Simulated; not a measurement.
All-electron atom: V in [Ar] 3d3 4s2. Calculated with a radial shooting solver on a logarithmic mesh with Libxc functionals: scalar-relativistic Kohn-Sham, PBEsol, spin-polarised, spherical densities, finite nucleus; open shells are filled with parallel spins first; Fermi nuclear charge, rms radius 3.6002 fm.

Local quantities along the radius. ELF = 1/(1 + alpha^2) is the electron localisation function; alpha = (tau - tau_W)/tau_unif compares the Pauli kinetic energy density with that of the uniform gas (summed over spins). tau is taken from the large components.

| r (bohr) | ELF | alpha |
|---|---|---|
| 0.002175 | 1.000 | 0.01470 |
| 0.002855 | 1.000 | 0.01493 |
| 0.003747 | 1.000 | 0.01547 |
| 0.004919 | 1.000 | 0.01640 |
| 0.006456 | 1.000 | 0.01787 |
| 0.008475 | 1.000 | 0.02016 |
| 0.01112 | 0.999 | 0.02373 |
| 0.0146 | 0.999 | 0.02951 |
| 0.01932 | 0.998 | 0.03979 |
| 0.02536 | 0.997 | 0.05841 |
| 0.03328 | 0.991 | 0.09636 |
| 0.04369 | 0.968 | 0.1829 |
| 0.05734 | 0.862 | 0.3998 |
| 0.07527 | 0.543 | 0.9172 |
| 0.0988 | 0.283 | 1.592 |
| 0.1297 | 0.346 | 1.374 |
| 0.1702 | 0.647 | 0.7384 |
| 0.2234 | 0.824 | 0.4623 |
| 0.2933 | 0.811 | 0.4824 |
| 0.3849 | 0.432 | 1.146 |
| 0.5053 | 0.138 | 2.504 |
| 0.6632 | 0.501 | 0.9985 |
| 0.8705 | 0.805 | 0.4919 |
| 1.143 | 0.760 | 0.5620 |
| 1.512 | 0.443 | 1.121 |
| 1.984 | 0.173 | 2.189 |
| 2.605 | 0.286 | 1.580 |
| 3.419 | 0.678 | 0.6895 |
| 4.488 | 0.850 | 0.4208 |
| 5.89 | 0.856 | 0.4097 |
| 7.732 | 0.736 | 0.5993 |
| 10.15 | 0.344 | 1.380 |

On this mesh the ELF has minima near r = 0.11, 0.51, 2.0 bohr, which separate the shells, and maxima near 0.26 (0.84), 1.00 (0.81), 5.1 (0.87).

Self-consistent cycle (total energy in hartree, residual of the potential): 1: -947.817476, 2e+00; 2: -947.972499, 1e+00; 3: -948.047513, 2e-01; 4: -948.049694, 3e-02; 5: -948.049756, 2e-03; 6: -948.049757, 1e-03; 7: -948.049755, 3e-05; 8: -948.049755, 5e-05; 9: -948.049755, 8e-06; 10: -948.049755, 4e-06; 11: -948.049755, 2e-07; 12: -948.049755, 4e-08; 13: -948.049755, 2e-09.

Timing: the run behind this took 0.19 s (wall time) on one thread (processor not recorded).
